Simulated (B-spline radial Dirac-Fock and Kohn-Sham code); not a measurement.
## Magnetic form factor of the 5d shell of Bh³⁶⁺

System: bohrium as Bh³⁶⁺ in the configuration 1s2 2s2 2p6 3s2 3p6 3d10 4s2 4p6 4d10 4f14 5s2 5p6 5d3 (predicted ground configuration).

Method: relativistic Hartree-Fock (Dirac-Fock) wave functions, averaged over the configuration. Computed with an atomic code on a B-spline grid. ⟨j_K⟩ is the integral of the 5d radial density with the spherical Bessel function j_K(4πsr), s = sin θ/λ.

```csv
s (Å⁻¹),⟨j0⟩,⟨j2⟩,⟨j4⟩
0,1.0000,0.0000,0.0000
0.1,0.9739,0.0104,0.0000
0.12,0.9626,0.0149,0.0001
0.14,0.9493,0.0201,0.0001
0.17,0.9260,0.0292,0.0003
0.2,0.8989,0.0397,0.0006
0.24,0.8571,0.0556,0.0011
0.29,0.7972,0.0779,0.0023
0.35,0.7166,0.1068,0.0047
0.42,0.6145,0.1413,0.0092
0.5,0.4940,0.1783,0.0168
0.61,0.3350,0.2186,0.0321
0.73,0.1868,0.2418,0.0541
0.87,0.0626,0.2382,0.0832
1.05,-0.0160,0.1931,0.1166
1.26,-0.0216,0.1137,0.1358
1.51,0.0212,0.0322,0.1230
```

Radial moments of the shell: ⟨r²⟩ = 0.3584, ⟨r⁴⟩ = 0.1774, ⟨r⁶⟩ = 0.1102 in powers of bohr.
